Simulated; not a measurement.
The numbers below are computed, except where a source is named.
Species: W3+. Configuration: [Xe] 4f14 5d3 (the NIST ground configuration). Level of theory: Dirac Kohn-Sham, XLYP, spin-unpolarised, spherical densities, point nucleus; open shells are shared between the two j in proportion to 2j + 1 (a radial shooting solver on a logarithmic mesh with Libxc functionals).

Normalised radial functions P(r) = r R(r) (large component), r in bohr:

| r | 4f7/2 |
|---|---|
| 0.002874 | 0.0000 |
| 0.003319 | 0.0000 |
| 0.003833 | 0.0000 |
| 0.004426 | 0.0000 |
| 0.005112 | 0.0000 |
| 0.005904 | 0.0000 |
| 0.006873 | 0.0000 |
| 0.007938 | 0.0000 |
| 0.009167 | 0.0001 |
| 0.01059 | 0.0001 |
| 0.01223 | 0.0002 |
| 0.01412 | 0.0003 |
| 0.01631 | 0.0005 |
| 0.01883 | 0.0008 |
| 0.02175 | 0.0013 |
| 0.02512 | 0.0022 |
| 0.02901 | 0.0037 |
| 0.0335 | 0.0060 |
| 0.03869 | 0.0098 |
| 0.04468 | 0.0157 |
| 0.0516 | 0.0250 |
| 0.0596 | 0.0390 |
| 0.06883 | 0.0599 |
| 0.07949 | 0.0904 |
| 0.0918 | 0.1336 |
| 0.106 | 0.1931 |
| 0.1224 | 0.2722 |
| 0.1414 | 0.3733 |
| 0.1633 | 0.4968 |
| 0.1886 | 0.6402 |
| 0.2178 | 0.7965 |
| 0.2515 | 0.9544 |
| 0.2905 | 1.0989 |
| 0.3355 | 1.2136 |
| 0.3875 | 1.2830 |
| 0.4475 | 1.2969 |
| 0.5168 | 1.2540 |
| 0.5968 | 1.1609 |
| 0.6948 | 1.0216 |
| 0.8024 | 0.8663 |
| 0.9267 | 0.7036 |
| 1.07 | 0.5463 |
| 1.236 | 0.4043 |
| 1.427 | 0.2840 |
| 1.648 | 0.1885 |
| 1.904 | 0.1174 |
| 2.199 | 0.0680 |
| 2.539 | 0.0362 |
| 2.932 | 0.0175 |
| 3.387 | 0.0075 |
| 3.911 | 0.0028 |
| 4.517 | 0.0009 |
| 5.217 | 0.0002 |
| 6.025 | 0.0000 |

4f7/2: eigenvalue -61.012 eV, 0 radial nodes, <r> = 0.611 bohr, 90 % of the charge inside 1.01 bohr.

Timing: the run behind this took 0.21 s on one thread (processor not recorded).
